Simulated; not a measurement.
Task: Excited configurations of Th IV: one electron is placed in a higher orbital outside [Rn]. The ground configuration is [Rn] 5f1. All-electron calculation, scalar-relativistic Kohn-Sham, BLYP, spin-polarised, spherical densities, finite nucleus; open shells are filled with parallel spins first (spin-orbit coupling, left out, can overturn this in heavy ions); Fermi nuclear charge, rms radius 5.7848 fm. Program: a radial shooting solver on a logarithmic mesh with Libxc functionals. Excitation = E - E(ground); binding = E(ion) - E, where the ion is the core of charge +4; n* = 4/sqrt(2 binding) in atomic units, and the quantum defect is n - n*.

outer orbital  excitation (eV)  binding (eV)     n*  quantum defect  eigenvalue (eV)  <r> (bohr)
6d                       1.976        27.232  2.827           3.173          -23.056       2.591
7s                       2.939        26.268  2.879           4.121          -23.108       3.302
7p                       8.795        20.413  3.266           3.734          -17.901       3.974
7d                      15.079        14.129  3.925           3.075          -12.445       5.308
7f                      20.335         8.872  4.953           2.047           -7.700       8.005

Estimate the row for 6f.

Result: excitation (eV) 15.903; binding (eV) 13.304; n* 4.045; quantum defect 1.955; eigenvalue (eV) -11.216; <r> (bohr) 4.720. The Delta-SCF ionisation energy is 29.208 eV (NIST Atomic Spectra Database: 28.65 eV, measured). Self-interaction in the functional shifts the binding energies and quantum defects, so they are the method's values and not measured ones. Open shells are spherical and high-spin; term and fine-structure splittings are not resolved. Spin-orbit splitting is averaged out at the scalar-relativistic level.

Time and hardware: 8 timed runs behind this took 0.28 to 0.4 s of wall time each (median 0.32 s), on one thread (processor not recorded).
